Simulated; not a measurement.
Se2+, 32 electrons, occupied as [Ar] 3d10 4s2 4p2. Method: scalar-relativistic Kohn-Sham, PBEsol, spin-unpolarised, spherical densities, point nucleus; computed with a radial shooting solver on a logarithmic mesh with Libxc functionals.

Local quantities along the radius. ELF = 1/(1 + alpha^2) is the electron localisation function; alpha = (tau - tau_W)/tau_unif compares the Pauli kinetic energy density with that of the uniform gas. tau is taken from the large components.

```
   r/bohr * ELF (the largest magnitude, 1, reaches the edge; | marks zero)
 0.001925 |                                                      *
 0.002526 |                                                      *
  0.00329 |                                                      *
 0.004283 |                                                      *
 0.005622 |                                                      *
 0.007321 |                                                      *
 0.009533 |                                                      *
  0.01241 |                                                      *
  0.01629 |                                                      *
  0.02122 |                                                     *
  0.02763 |                                                    *
  0.03626 |                                              *
  0.04722 |                               *
  0.06148 |                 *
   0.0807 |                  *
   0.1051 |                                *
   0.1368 |                                          *
   0.1782 |                                        *
   0.2339 |                    *
   0.3045 |             *
   0.3965 |                              *
   0.5205 |                                         *
   0.6777 |                                       *
   0.8825 |                       *
    1.158 |          *
    1.508 |                     *
    1.964 |                                      *
    2.557 |                                 *
    3.357 |           *
    4.371 |*
    5.692 *
```

On this mesh the ELF has minima near r = 0.070, 0.30, 1.2 bohr, which separate the shells, and maxima near 0.16 (0.79), 0.59 (0.77), 2.3 (0.71).

The calculation behind this needed 0.11 s on one thread (processor not recorded).
